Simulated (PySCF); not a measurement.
CH$_{3}$Se, charge -1, quintet, at a GFN2-xTB geometry of the parent state (a state made from the parent by changing its charge; the spin is typed, not shown lowest) (a gas-phase anion, which may not be bound at this level); PySCF with B3LYP/cc-pVDZ.

Input for PySCF:
```python
from pyscf import gto, scf, dft

mol = gto.M(
    atom='''
C    -1.512296    0.017959   -0.021218
Se    0.431305   -0.005122    0.006051
H    -1.859641   -0.610340   -0.838325
H    -1.849433    1.041660   -0.167659
H    -1.881503   -0.364932    0.927545
''',
    basis='cc-pvdz',
    charge=-1,
    spin=4,
    verbose=4,
)

mf = dft.ROKS(mol)
mf.xc = 'b3lyp'
mf.kernel()
mf.analyze()
```

### Question
Write the output that PySCF gives for this input, abridged.

### Answer

```
PySCF version 2.14.0

[INPUT] verbose = 4
[INPUT] num. atoms = 5
[INPUT] num. electrons = 44
[INPUT] charge = -1
[INPUT] spin (= nelec alpha-beta = 2S) = 4
[INPUT] symmetry False subgroup None
[INPUT] Mole.unit = angstrom
[INPUT] Symbol           X                Y                Z      unit          X                Y                Z       unit  Magmom
[INPUT]  1 C     -1.512296000000   0.017959000000  -0.021218000000 AA   -2.857825259275   0.033937591471  -0.040096208911 Bohr   0.0
[INPUT]  2 Se     0.431305000000  -0.005122000000   0.006051000000 AA    0.815048326156  -0.009679177210   0.011434732780 Bohr   0.0
[INPUT]  3 H     -1.859641000000  -0.610340000000  -0.838325000000 AA   -3.514212180012  -1.153375442867  -1.584204653376 Bohr   0.0
[INPUT]  4 H     -1.849433000000   1.041660000000  -0.167659000000 AA   -3.494921855733   1.968452114914  -0.316829592318 Bohr   0.0
[INPUT]  5 H     -1.881503000000  -0.364932000000   0.927545000000 AA   -3.555525372548  -0.689621534090   1.752806018210 Bohr   0.0

nuclear repulsion = 86.638077533205
number of shells = 20
number of NR pGTOs = 124
number of NR cGTOs = 56
basis = cc-pvdz
ecp = {}

******** <class 'pyscf.dft.roks.ROKS'> ********
method = ROKS
initial guess = minao
damping factor = 0
level_shift factor = 0
DIIS = <class 'pyscf.scf.diis.CDIIS'>
diis_start_cycle = 1
diis_space = 8
diis_damp = 0
SCF conv_tol = 1e-09
SCF conv_tol_grad = None
SCF max_cycles = 50
direct_scf = True
direct_scf_tol = 1e-13
num. doubly occ = 20  num. singly occ = 4
XC library pyscf.dft.libxc version 7.1.2
    S. Lehtola, C. Steigemann, M. J. T. Oliveira, and M. A. L. Marques,  SoftwareX 7, 1–5 (2018)
XC functionals = b3lyp
    P. J. Stephens, F. J. Devlin, C. F. Chabalowski, and M. J. Frisch,  J. Phys. Chem. 98, 11623 (1994)
radial grids:
    Treutler-Ahlrichs [JCP 102, 346 (1995); DOI:10.1063/1.469408] (M4) radial grids

becke partition: Becke, JCP 88, 2547 (1988); DOI:10.1063/1.454033
pruning grids: <function nwchem_prune>
grids dens level: 3
symmetrized grids: False
atomic radii adjust function: <function treutler_atomic_radii_adjust>
small_rho_cutoff = 0
Set gradient conv threshold to 3.16228e-05
tot grids = 63968
init E= -2440.53597403726
  HOMO = 0.0492587329875245  LUMO = 0.0904740613199033  gap/eV = 1.12153
cycle= 1 E= -2441.00409488535  delta_E= -0.468  |g|= 0.483  |ddm|= 6.86
  HOMO = 0.351455999102037  LUMO = 0.395867559088574  gap/eV = 1.20850
cycle= 2 E= -2440.25990591565  delta_E= 0.744  |g|= 1.13  |ddm|= 3.47

WARN: HOMO 0.315678667454142 >= LUMO 0.00374952304849472

cycle= 3 E= -2439.80573439887  delta_E= 0.454  |g|= 0.806  |ddm|= 11.9

WARN: HOMO 0.551605680664363 >= LUMO 0.262648145550457

cycle= 4 E= -2440.76378974997  delta_E= -0.958  |g|= 0.264  |ddm|= 15.4
  HOMO = 0.274688343683218  LUMO = 0.319491058610258  gap/eV = 1.21914
cycle= 5 E= -2441.09202385244  delta_E= -0.328  |g|= 0.096  |ddm|= 9.94
  HOMO = 0.275931548527984  LUMO = 0.327383130360596  gap/eV = 1.40007
cycle= 6 E= -2441.095863996  delta_E= -0.00384  |g|= 0.0527  |ddm|= 0.136
  HOMO = 0.273726130022157  LUMO = 0.328875365608641  gap/eV = 1.50069
cycle= 7 E= -2441.09709801981  delta_E= -0.00123  |g|= 0.0281  |ddm|= 0.0752
  HOMO = 0.27420800446723  LUMO = 0.330690766332533  gap/eV = 1.53697
cycle= 8 E= -2441.09765327921  delta_E= -0.000555  |g|= 0.00698  |ddm|= 0.0501
  HOMO = 0.274172294110409  LUMO = 0.330757214292927  gap/eV = 1.53975
cycle= 9 E= -2441.09768406813  delta_E= -3.08e-05  |g|= 0.0015  |ddm|= 0.0117
  HOMO = 0.274090623427746  LUMO = 0.330711478855892  gap/eV = 1.54073
cycle= 10 E= -2441.09768560799  delta_E= -1.54e-06  |g|= 0.000655  |ddm|= 0.003
  HOMO = 0.274057545937386  LUMO = 0.33070555758755  gap/eV = 1.54147
cycle= 11 E= -2441.09768596941  delta_E= -3.61e-07  |g|= 0.00012  |ddm|= 0.00141
  HOMO = 0.274051403919937  LUMO = 0.330709273254642  gap/eV = 1.54174
cycle= 12 E= -2441.09768598035  delta_E= -1.09e-08  |g|= 7.71e-06  |ddm|= 0.000213
  HOMO = 0.274050712347826  LUMO = 0.330709783344227  gap/eV = 1.54177
cycle= 13 E= -2441.09768598041  delta_E= -6.37e-11  |g|= 2.14e-06  |ddm|= 3.36e-05
  HOMO = 0.274050293903791  LUMO = 0.330709270122529  gap/eV = 1.54177
Extra cycle  E= -2441.09768598041  delta_E= 4.55e-13  |g|= 3.97e-06  |ddm|= 2.13e-05
converged SCF energy = -2441.09768598041
**** SCF Summaries ****
Total Energy =                       -2441.097685980410461
Nuclear Repulsion Energy =              86.638077533204978
One-electron Energy =                -3575.800838157454564
Two-electron Energy =                 1048.065074643839125
Two-electron Coulomb Energy =         1141.974357116245756
DFT Exchange-Correlation Energy =      -93.909282472406517
HOMO-LUMO gap [eV] =                     1.541769273386093
**** MO energy ****
                Roothaan           | alpha              | beta
MO #1   energy= -453.76474577681   | -453.767025928782  | -453.762465624836  occ= 2
MO #2   energy= -57.9508234394176  | -57.95265137262    | -57.9489955062154  occ= 2
MO #3   energy= -52.0042726236148  | -52.0072529776908  | -52.0012922695387  occ= 2
MO #4   energy= -52.0042726116112  | -52.0072529637543  | -52.001292259468   occ= 2
MO #5   energy= -52.0017452793481  | -52.0035752583115  | -51.9999153003846  occ= 2
MO #6   energy= -9.89720886483653  | -9.90556711172514  | -9.88885061793716  occ= 2
MO #7   energy= -7.67569704490768  | -7.67996172611517  | -7.67143236370301  occ= 2
MO #8   energy= -5.61788993324901  | -5.62369985018828  | -5.6120800163344   occ= 2
MO #9   energy= -5.61788988570573  | -5.62369980601131  | -5.61207996542453  occ= 2
MO #10  energy= -5.60977003202675  | -5.61255748808121  | -5.60698257597821  occ= 2
MO #11  energy= -1.96791460410727  | -1.97392733857855  | -1.96190186963751  occ= 2
MO #12  energy= -1.96791281535773  | -1.97392550196507  | -1.96190012874902  occ= 2
MO #13  energy= -1.96145136410616  | -1.96544226688903  | -1.95746046132988  occ= 2
MO #14  energy= -1.96145115740076  | -1.9654420598712   | -1.95746025493678  occ= 2
MO #15  energy= -1.95987354564071  | -1.96386711580075  | -1.95587997553765  occ= 2
MO #16  energy= -0.53111866317346  | -0.562995127602418 | -0.49924219487512  occ= 2
MO #17  energy= -0.397128581393856 | -0.426732977852083 | -0.367524184504585 occ= 2
MO #18  energy= -0.175628750779015 | -0.192749674565054 | -0.158507697571893 occ= 2
MO #19  energy= -0.175628081394915 | -0.192749022291791 | -0.158507027155118 occ= 2
MO #20  energy= -0.131578943329834 | -0.159298753692297 | -0.103859161616749 occ= 2
MO #21  energy= -0.0361092843415568 | -0.101553807632205 | 0.0293350801165038 occ= 1
MO #22  energy= -0.0361091867691705 | -0.101553720206253 | 0.0293351916741529 occ= 1
MO #23  energy= 0.206420341168378  | 0.153208059282039  | 0.259632622811394  occ= 1
MO #24  energy= 0.274050293903791  | 0.229017786615921  | 0.319082859654147  occ= 1
MO #25  energy= 0.330709270122529  | 0.313814042293155  | 0.347604498007181  occ= 0
MO #26  energy= 0.330709660422249  | 0.313814829200876  | 0.347604491695137  occ= 0
MO #27  energy= 0.565664381284604  | 0.546037768517812  | 0.58529098172548   occ= 0
MO #28  energy= 0.597208045884501  | 0.57990937989423   | 0.61450671273017   occ= 0
MO #29  energy= 0.597209215153897  | 0.579910726940752  | 0.614507704105387  occ= 0
MO #30  energy= 0.601000455276481  | 0.585747472640329  | 0.616253436704581  occ= 0
MO #31  energy= 0.622626523742615  | 0.602208412235786  | 0.643044667304031  occ= 0
MO #32  energy= 0.622627142508706  | 0.602209479145954  | 0.643044838078072  occ= 0
 ** Mulliken pop on meta-lowdin orthogonal AOs  **
 ** Mulliken pop  **
 ** Mulliken atomic charges  **
charge of    0C =     -0.75055
charge of    1Se =      0.14770
charge of    2H =     -0.13238
charge of    3H =     -0.13238
charge of    4H =     -0.13238

WARN: System has nonzero charge -1; the dipole moment is origin-dependent.
Location of origin: [0. 0. 0.]

Dipole moment(X, Y, Z, Debye):  6.40466, -0.07607,  0.08984
```
